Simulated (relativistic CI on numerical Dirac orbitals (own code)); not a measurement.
# Inner-shell lines of Ir55+

These numbers are calculated, not measured: Dirac-Coulomb-Breit CI, KLI orbitals optimised for each configuration, QED by a radiative potential, unscaled Slater integrals (own radial code, finite nucleus).

Configurations in the expansion (outside the closed core 2s2 2p6 3s2 3p6): 1s²3d⁴, 1s3d⁴4p. Levels of other configurations are missing.

The table holds the strongest lines. The upper levels have an inner-shell vacancy. Auger decay, open to those above the ionisation limit, is not computed, and radiative decays to configurations outside the model are missing too. Absolute energies can be off by a few tenths of a per cent, so close lines can change order. LS names give the leading component, which can be well under half, for lower levels too. Brackets number the levels in order of energy.

```tsv
E (eV)	Upper	Lower	A (s⁻¹)	gA (s⁻¹)
76634.7	1s3d⁴4p ³I°7 [68]	1s²3d⁴ ¹I6 [11]	8.93e+14	1.34e+16
76641.5	1s3d⁴4p ³I°7 [144]	1s²3d⁴ ³H6 [23]	8.94e+14	1.34e+16
76791.4	1s3d⁴4p ³G°5 [121]	1s²3d⁴ ³F4 [3]	1.74e+15	1.91e+16
76792.1	1s3d⁴4p ³G°4 [132]	1s²3d⁴ ³F3 [5]	1.79e+15	1.61e+16
76795.0	1s3d⁴4p ⁵F°5 [201]	1s²3d⁴ ³H4 [8]	1.68e+15	1.84e+16
76795.3	1s3d⁴4p ⁵F°4 [208]	1s²3d⁴ ⁵D3 [9]	1.82e+15	1.64e+16
76795.5	1s3d⁴4p ³H°5 [215]	1s²3d⁴ ³H5 [10]	1.27e+15	1.40e+16
76796.2	1s3d⁴4p ³F°4 [266]	1s²3d⁴ ³F4 [17]	1.82e+15	1.63e+16
76796.7	1s3d⁴4p ¹I°6 [224]	1s²3d⁴ ¹I6 [11]	1.41e+15	1.83e+16
76796.9	1s3d⁴4p ³H°6 [218]	1s²3d⁴ ³H5 [10]	1.67e+15	2.17e+16
76797.2	1s3d⁴4p ³H°5 [247]	1s²3d⁴ ³G4 [14]	1.77e+15	1.94e+16
76797.4	1s3d⁴4p ³G°5 [268]	1s²3d⁴ ³F4 [17]	1.80e+15	1.98e+16
76797.4	1s3d⁴4p ³I°7 [226]	1s²3d⁴ ¹I6 [11]	1.73e+15	2.59e+16
76798.5	1s3d⁴4p ³H°6 [314]	1s²3d⁴ ³H6 [23]	1.09e+15	1.42e+16
76799.4	1s3d⁴4p ⁵F°5 [299]	1s²3d⁴ ⁵D4 [20]	1.89e+15	2.08e+16
76802.2	1s3d⁴4p ³F°4 [343]	1s²3d⁴ ³D3 [26]	1.69e+15	1.52e+16
76802.4	1s3d⁴4p ³I°7 [321]	1s²3d⁴ ³H6 [23]	1.74e+15	2.60e+16
76803.4	1s3d⁴4p ¹H°5 [366]	1s²3d⁴ ¹G4 [29]	1.78e+15	1.96e+16
76804.7	1s3d⁴4p ³G°5 [381]	1s²3d⁴ ³F4 [32]	1.97e+15	2.16e+16
76807.6	1s3d⁴4p ³F°4 [384]	1s²3d⁴ ³F4 [32]	1.64e+15	1.47e+16
```

Time and hardware: the calculation behind this took 0.94 s of wall time on one thread (processor not recorded).
